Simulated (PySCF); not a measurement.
# Input and output

[Au(HCN)2]+ (singlet). PySCF 2.14.0, RKS B3LYP, Au def2-SVP with ECP60, N def2-SVP, C def2-SVP, H def2-SVP; non-relativistic Hamiltonian with scalar-relativistic core potentials where named; density fitting; no spin-orbit coupling. Purpose: singlet excitations, Tamm-Dancoff B3LYP.

```python
mol = gto.M(atom='''
Au     0.00000    -0.00000    -0.00000
N      0.00000    -0.00000     1.97112
C     -0.00000     0.00000     3.13133
H      0.00000     0.00000     4.22492
N     -0.00000     0.00000    -1.97112
C      0.00000    -0.00000    -3.13133
H      0.00000    -0.00000    -4.22492''',
    basis={'Au': 'def2-SVP', 'N': 'def2-SVP', 'C': 'def2-SVP', 'H': 'def2-SVP'},
    ecp={'Au': 'def2-SVP'},
    charge=1, spin=0)
mf = dft.RKS(mol, xc='B3LYP')
mf.grids.atom_grid = (50, 194)
mf = mf.density_fit()  # fitting sets: Au def2-universal-JKFIT, N def2-universal-JKFIT, C def2-universal-JKFIT, H def2-universal-JKFIT
mf.conv_tol = 1e-08; mf.max_cycle = 55
mf.kernel(dm0)  # dm0: converged density of the relaxed state
td = mf.TDA(); td.nstates = 8; td.kernel()
```

Run from Python with OMP_NUM_THREADS=2; the lines above give its settings. Where DIIS fails, smearing, a level shift and second-order steps follow.
It took 16 s on 2 threads of Arm Neoverse V1, with other jobs on the host, from an already converged density.

**Question.** Where do the frontier levels lie, over both spins?

**Answer.** HOMO -12.78 eV, LUMO -6.08 eV. 

**Question.** What are the Mulliken charges and spins?

**Answer.** 
```csv
atom,charge (e),spin (e)
Au1,0.388,0.000
N2,0.066,0.000
C3,0.060,0.000
H4,0.180,0.000
N5,0.066,0.000
C6,0.060,0.000
H7,0.180,0.000
```

**Question.** Which singlet excitations follow (Tamm-Dancoff, 8 states)?

**Answer.** 
```csv
state,eV,oscillator strength
1,5.73,0.0372
2,5.73,0.0372
3,6.28,0.0000
4,6.33,0.0000
5,6.33,0.0000
6,6.43,0.0000
7,6.43,0.0000
8,6.52,0.0150
```
Functionals without range separation put charge-transfer states too low; the basis has no diffuse functions.

The geometry was relaxed with BP86 (Au def2-SVP with ECP60, N def2-SVP, C def2-SVP, H def2-SVP).
